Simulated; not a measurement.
Ionisation ladder of nickel, from Ni I to Ni XXII. Each ion is in the ground configuration listed by NIST, and IE = E(next ion) - E(this ion). Calculated with a radial shooting solver on a logarithmic mesh with Libxc functionals: scalar-relativistic Kohn-Sham, BLYP, spin-polarised, spherical densities, finite nucleus; open shells are filled with parallel spins first; Fermi nuclear charge, rms radius 3.7757 fm.

\begin{tabular}{lrrrrrrrrr}
species & configuration & E (hartree) & IE, Delta-SCF (eV) & -e(HOMO) (eV) & HOMO & <r> HOMO (bohr) & IE, NIST (eV) & kind & error (eV) \\ \hline
Ni I & [Ar] 3d8 4s2 & -1520.91692 & 7.241 & 5.441 & 4s down & 2.84 & 7.640 & exp. & -0.399 \\
Ni II & [Ar] 3d9 & -1520.65082 & 19.615 & 12.546 & 3d down & 1.09 & 18.169 & exp. & +1.446 \\
Ni III & [Ar] 3d8 & -1519.92998 & 35.950 & 27.269 & 3d down & 0.986 & 35.19 & exp. & +0.763 \\
Ni IV & [Ar] 3d7 & -1518.60884 & 55.073 & 45.095 & 3d down & 0.912 & 54.9 & semi-emp. & +0.153 \\
Ni V & [Ar] 3d6 & -1516.58493 & 76.520 & 65.444 & 3d down & 0.856 & 76.1 & semi-emp. & +0.460 \\
Ni VI & [Ar] 3d5 & -1513.77286 & 107.45 & 94.726 & 3d up & 0.788 & 108 & semi-emp. & -0.5 \\
Ni VII & [Ar] 3d4 & -1509.82413 & 134.15 & 120.51 & 3d up & 0.752 & 132 & theory & +2.1 \\
Ni VIII & [Ar] 3d3 & -1504.89430 & 162.59 & 148.10 & 3d up & 0.721 & 162 & theory & +0.6 \\
Ni IX & [Ar] 3d2 & -1498.91917 & 192.65 & 177.38 & 3d up & 0.694 & 193.2 & semi-emp. & -0.5 \\
Ni X & [Ar] 3d1 & -1491.83935 & 224.20 & 208.21 & 3d up & 0.669 & 224.7 & semi-emp. & -0.5 \\
Ni XI & [Ar] & -1483.60007 & 320.29 & 304.57 & 3p & 0.674 & 320 & semi-emp. & +0.8 \\
Ni XII & [Ne] 3s2 3p5 & -1471.82980 & 352.08 & 336.18 & 3p down & 0.662 & 351.6 & semi-emp. & +0.5 \\
Ni XIII & [Ne] 3s2 3p4 & -1458.89099 & 384.12 & 368.14 & 3p down & 0.651 & 384.5 & semi-emp. & -0.4 \\
Ni XIV & [Ne] 3s2 3p3 & -1444.77485 & 427.26 & 410.03 & 3p up & 0.637 & 429 & semi-emp. & -2.0 \\
Ni XV & [Ne] 3s2 3p2 & -1429.07339 & 462.04 & 444.67 & 3p up & 0.626 & 463 & semi-emp. & -0.8 \\
Ni XVI & [Ne] 3s2 3p1 & -1412.09373 & 496.75 & 479.53 & 3p up & 0.617 & 495 & semi-emp. & +1.4 \\
Ni XVII & [Ne] 3s2 & -1393.83838 & 570.30 & 554.46 & 3s & 0.617 & 571.1 & semi-emp. & -0.8 \\
Ni XVIII & [Ne] 3s1 & -1372.88037 & 609.92 & 593.35 & 3s up & 0.608 & 607.02 & semi-emp. & +2.9 \\
Ni XIX & [Ne] & -1350.46612 & 1546.6 & 1495.6 & 2p & 0.211 & 1540.1 & exp. & +6.5 \\
Ni XX & [He] 2s2 2p5 & -1293.62799 & 1649.9 & 1598.4 & 2p down & 0.207 & 1646 & semi-emp. & +3.9 \\
Ni XXI & [He] 2s2 2p4 & -1232.99541 & 1753.0 & 1701.9 & 2p down & 0.204 & 1758 & semi-emp. & -5.0 \\
Ni XXII & [He] 2s2 2p3 & -1168.57391 & 1895.8 & 1840.1 & 2p up & 0.199 & 1880 & semi-emp. & +15.8 \\
\end{tabular}

Reference values: NIST Atomic Spectra Database (exp. = measured, semi-emp. = semi-empirical, theory = theoretical value adopted there). Errors are taken from the NIST values before rounding. The ionisation energy per charge of the ion left behind rises most, in proportion, at Ni XIX ([Ne]), from 33.885 to 81.402 eV. Against the entries that are not theoretical the mean signed error is +0.3 % and the largest +8.0 %. Open shells are spherical and high-spin; term and fine-structure splittings are not resolved.

Time and hardware: 23 timed runs behind this needed 0.08 to 3.6 s of wall time each (median 0.13 s), on one thread (processor not recorded).
